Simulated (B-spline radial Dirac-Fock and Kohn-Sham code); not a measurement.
**Cf⁶⁺: photoemission with 1740 eV photons**

System: Cf⁶⁺, [Rn] 5f6.

Input file task.json (cfg lists n, l and occupation; rrms is the nuclear radius in fm):

```json
{"items": [{
  "Z": 98,
  "q": 6,
  "cfg": [[1, 0, 2], [2, 0, 2], [2, 1, 6], [3, 0, 2], [3, 1, 6], [3, 2, 10], [4, 0, 2], [4, 1, 6], [4, 2, 10], [4, 3, 14], [5, 0, 2], [5, 1, 6], [5, 2, 10], [5, 3, 6], [6, 0, 2], [6, 1, 6]],
  "A": 251,
  "rrms": 5.8435,
  "do": ["binding", "quiet", "photo", "scan"],
  "hv": [35.7, 56.3, 63.2, 68.2, 77.7, 152.0, 247.0, 340.0, 354.0, 476.0, 636.0, 746.0, 1160.0, 1320.0, 1740.0, 3200.0, 6710.0, 8480.0, 18800.0, 40900.0, 75600.0, 85600.0, 130000.0, 137000.0]
}]}
```

Run with: `python xray_run.py task.json out`

Calculated with an atomic code on a B-spline grid, using the independent-particle Dirac-Slater model, thresholds from Dirac-Fock. The asymmetry parameter β is from the dipole term alone. Kinetic energies are from the vacuum level. Open shells are spread statistically over j, without multiplet splitting.

The last column is dσ/dΩ = σ/(4π) · [1 − (β/2) P₂(cos θ)] at θ = 0° from the beam of unpolarised light.

| subshell | electrons | binding (eV) | kinetic (eV) | σ (kb) | β | dσ/dΩ (kb/sr) |
| --- | --- | --- | --- | --- | --- | --- |
| 4p1/2 | 2 | 1729.0 | 11.00 | 16.9 | -0.70 | 1.81 |
| 4p3/2 | 4 | 1395.7 | 344.3 | 99.3 | 0.57 | 5.65 |
| 4d3/2 | 4 | 1094.7 | 645.3 | 142 | 0.50 | 8.50 |
| 4d5/2 | 6 | 1034.9 | 705.1 | 217 | 0.88 | 9.70 |
| 4f5/2 | 6 | 636.8 | 1103.2 | 273 | 0.91 | 11.9 |
| 4f7/2 | 8 | 621.0 | 1119.0 | 347 | 0.93 | 14.8 |
| 5s | 2 | 518.9 | 1221.1 | 8.92 | 1.45 | 0.195 |
| 5p1/2 | 2 | 439.0 | 1301.0 | 7.83 | 1.27 | 0.227 |
| 5p3/2 | 4 | 354.8 | 1385.2 | 29.9 | 1.24 | 0.908 |
| 5d3/2 | 4 | 234.3 | 1505.7 | 32.9 | 1.03 | 1.27 |
| 5d5/2 | 6 | 221.4 | 1518.6 | 48.3 | 1.30 | 1.35 |
| 5f5/2 | 2.57 | 92.61 | 1647.4 | 13.5 | 1.09 | 0.488 |
| 5f7/2 | 3.43 | 90.63 | 1649.4 | 17.0 | 1.10 | 0.609 |
| 6s | 2 | 144.2 | 1595.8 | 2.30 | 1.51 | 0.0447 |
| 6p1/2 | 2 | 115.6 | 1624.4 | 1.87 | 1.39 | 0.0451 |
| 6p3/2 | 4 | 97.89 | 1642.1 | 6.32 | 1.32 | 0.172 |

Branching ratios of the spin-orbit partners (statistical value in brackets): 4p 5.89 (2.00), 4d 1.53 (1.50), 4f 1.27 (1.33), 5p 3.82 (2.00), 5d 1.47 (1.50), 5f 1.26 (1.33), 6p 3.37 (2.00).

Run: 7.1 s of CPU time on 1 thread of Neoverse-V1 (shared host), peak memory 0.44 GiB.
